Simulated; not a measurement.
Several starts with the same atoms were relaxed. HfCl4. Multiplicity 1 throughout.

The numbers are results of PBE0/def2-TZVP with def2 ECPs, restricted, not measurements.

```tsv
	start	first stationary point	final structure	point group	ΔE (kcal/mol)
A	tetrahedral	minimum	same bonds, tetrahedral	Td	0.0
B	square planar	first-order saddle (D4h; square planar; against the end: Cl–Hf 2.37 against 2.32 Å; sorted bond angles differing by up to 71°)	same bonds, tetrahedral	Td	0.0
C	seesaw	minimum	same bonds, tetrahedral	Td	0.0
D	trigonal monopyramidal	minimum	same bonds, tetrahedral	Td	0.0
E	square pyramidal with the centre at the apex	minimum	same bonds, tetrahedral	Td	0.0
```

A symmetric start tends to keep its symmetry and may stop on a saddle point; such points were followed down their imaginary modes. ΔE is the electronic energy of the final structure above the lowest one found. Bonds are judged by distance (1.2 times the sum of covalent radii, 1.32 for bridging hydrogen, 1.5 where pieces are held stiffly; atoms across a flat four-ring of two O, N, S or halogen bridges, and doubly bridged s-block atoms, are not joined). A few starts can't show that the lowest structure is among them.
Spin–orbit coupling is left out, which matters for heavy atoms.
